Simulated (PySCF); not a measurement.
This PySCF input asks for the NMR shieldings of SMILES [Si@H](NC)(N)[CH2][GeH3], C₂H₁₂GeN₂Si; the geometry comes from GFN2-xTB.

```python
import basis_set_exchange as bse
import numpy as np
from pyscf import gto, dft
from pyscf.prop import nmr

atoms = """
C    -1.724710    1.897390    0.650871
N    -0.737350    0.853888    0.784390
Si   -0.784036   -0.566550   -0.179929
N    -0.758432    0.025316   -1.800629
C     0.707386   -1.607427    0.383440
Ge    2.422603   -0.721186    0.079382
H    -2.625124    1.703209    1.243796
H    -2.013263    1.958693   -0.394426
H    -1.304489    2.856058    0.961797
H    -0.415551    0.763093    1.736475
H    -1.995892   -1.404284   -0.120941
H    -0.809652   -0.642241   -2.552367
H    -0.070104    0.729767   -2.018465
H     0.617307   -1.863271    1.437324
H     0.697396   -2.547340   -0.165891
H     3.581350   -1.582446    0.502744
H     2.644749   -0.420596   -1.372810
H     2.559054    0.574243    0.813583
"""
names = dict.fromkeys(["C", "N", "Si", "Ge", "H"], "pcSseg-1")
basis = {el: gto.basis.parse(bse.get_basis(n, elements=[el], fmt="nwchem")) for el, n in names.items()}
mol = gto.M(atom=atoms, basis=basis, charge=0, verbose=0)
mf = dft.RKS(mol, xc="PBE0")
mf.grids.level = 2
mf.grids.alignment = dft.numint.BLKSIZE   # the property module wants whole blocks of grid points
mf.conv_tol = 1e-9
mf.kernel()

calc = nmr.RKS(mf)   # GIAO
C = mf.mo_coeff
Co = C[:, mf.mo_occ > 0]
resp = mf.gen_response(singlet=True, hermi=2)
def vind(x):   # induced exchange potential for any number of trial vectors
    d = np.einsum("pi,xij,qj->xpq", C, 2 * x.reshape(-1, C.shape[1], Co.shape[1]), Co, optimize=True)
    return np.einsum("xpq,pi,qj->xij", resp(d - d.transpose(0, 2, 1)), C, Co, optimize=True).ravel()
mo1, _ = nmr.rhf.solve_mo1(calc, with_cphf=vind)
sigma = calc.kernel(mo1)
for i, s in enumerate(sigma):   # ppm
    print("%2d %-2s %9.2f" % (i, mol.atom_pure_symbol(i), np.trace(s) / 3))
```

Q: What does it print?

A: 
```
 0 C     156.49
 1 N     237.88
 2 Si    369.89
 3 N     247.71
 4 C     190.32
 5 Ge   1582.53
 6 H      28.99
 7 H      28.54
 8 H      28.98
 9 H      31.92
10 H      26.41
11 H      31.71
12 H      31.44
13 H      31.90
14 H      32.01
15 H      28.15
16 H      28.22
17 H      28.18
```

These numbers come from an equivalent density-fitted implementation of the same equations, which agrees with the script to about 0.01 ppm for H and up to a few tenths of a ppm for heavy atoms, so last digits may differ.

Relativistic effects, spin–orbit coupling among them, are left out; they matter for Ge and for the light atoms bonded to it.

Size and cost of the density-fitted run: 193 basis functions, 59 s wall time on 1 thread of an Arm Neoverse N1, shared host; peak memory 0.91 GiB.
